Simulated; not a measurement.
Reactions of `CN([SiH2]O)[SiH2]Cl`.

Computed with an electronic-structure code on PBE0-D4/def2-TZVP structures; ΔE is electronic, products minus reactants. CBS: MP2 limit from def2 TZ/QZ plus the TZ coupled-cluster correction, frozen cores. This one scheme is used for every species. Functionals use def2-TZVPP. Elements past krypton have def2 core potentials. For Br, Ge, Sn outer-core shells are correlated without core-valence functions, which leaves a few kJ/mol of doubt a bond. Scalar relativity is left out up to krypton. One conformer a species, not always the lowest.

```json
{"reaction": "`CN([SiH2]O)[SiH2]Cl` + `C[SiH](C)C` → `C[SiH](C)[SiH2]Cl` + `CN(C)[SiH2]O`", "CCSD/CBS(def2) (kcal/mol)": "33.1", "PBE-D4 (kcal/mol)": "27.3"}
{"reaction": "`CN([SiH2]O)[SiH2]Cl` + `[SiH3]Cl` → `O[SiH3]` + `CN([SiH2]Cl)[SiH2]Cl`", "CCSD/CBS(def2) (kcal/mol)": "0.1", "PBE-D4 (kcal/mol)": "0.5"}
{"reaction": "`CN([SiH2]O)[SiH2]Cl` + `BO[SiH](C)F` → `C[SiH](F)O[SiH2]O` + `BN(C)[SiH2]Cl`", "CCSD/CBS(def2) (kcal/mol)": "-16.5", "PBE-D4 (kcal/mol)": "-15.5"}
{"reaction": "`CN([SiH2]O)[SiH2]Cl` + `BCC(F)Br` → `CN([SiH2]O)[SiH2]F` + `BCC(Cl)Br`", "CCSD/CBS(def2) (kcal/mol)": "-14.1", "PBE-D4 (kcal/mol)": "-10.5"}
{"reaction": "`CN([SiH2]O)[SiH2]Cl` + `C=C=C(O)[SiH3]` → `C=C=C(O)[SiH2]O` + `CN([SiH3])[SiH2]Cl`", "CCSD/CBS(def2) (kcal/mol)": "1.8", "PBE-D4 (kcal/mol)": "2.3"}
{"reaction": "`CN([SiH2]O)[SiH2]Cl` + `[Cl][GeH3]` → `Cl[SiH2][GeH2][Cl]` + `CN[SiH2]O`", "CCSD/CBS(def2) (kcal/mol)": "13.1", "PBE-D4 (kcal/mol)": "9.5"}
{"reaction": "`CN([SiH2]O)[SiH2]Cl` + `C[S][Sn][OH]` → `C[O][Sn][S]C` + `O[SiH2]N[SiH2]Cl`", "CCSD/CBS(def2) (kcal/mol)": "4.3", "PBE-D4 (kcal/mol)": "4.8"}
{"reaction": "`CN([SiH2]O)[SiH2]Cl` + `C[SiH2]N` → `C[SiH2]N[SiH2]Cl` + `CN[SiH2]O`", "CCSD/CBS(def2) (kcal/mol)": "-2.7", "PBE-D4 (kcal/mol)": "-2.5"}
{"reaction": "`CN([SiH2]O)[SiH2]Cl` + `C=CC(F)Cl` → `CN([SiH2]Cl)[SiH](O)F` + `C=CCCl`", "CCSD/CBS(def2) (kcal/mol)": "-58.5", "PBE-D4 (kcal/mol)": "-52.4"}
{"reaction": "`CN([SiH2]O)[SiH2]Cl` + H–F → `O[SiH2]F` + `CN[SiH2]Cl`", "CCSD/CBS(def2) (kcal/mol)": "-21.6", "PBE-D4 (kcal/mol)": "-20.0"}
```

Give the CCSD(T)/CBS values in the same order. (Best estimate.)

The program gave: 32.9, 0.1, -16.4, -14.3, 1.9, 13.3, 4.6, -2.3, -57.9, -20.4 kcal/mol.

Largest T1 diagnostic: 0.016, for `C[O][Sn][S]C`.

Wall times of runs on species here (2 to 14 atoms): PBE-D4/def2-TZVPP single point (30 runs), 0.2 to 6.5 s each on 2 to 4 threads, plus one NVIDIA H100 GPU for 6 of the runs; PBE0-D4/def2-TZVPP single point (30 runs), 0.15 to 7 s each on 2 to 4 threads, plus one NVIDIA H100 GPU for 6 of the runs; CCSD(T)/def2-TZVPP single point (30 runs), 0.25 s to 5.7 min each on 2 to 4 threads, plus one NVIDIA H100 GPU for 7 of the runs; PBE0-D4/def2-TZVP vibrational analysis (18 runs), 1.2 s to 4.1 min each on 2 to 4 threads, plus one NVIDIA H100 GPU for one of the runs. They ran on various AMD EPYC, Arm Neoverse and Intel Xeon processors (where recorded). Some hosts and some GPUs were shared, and the program was a development build.
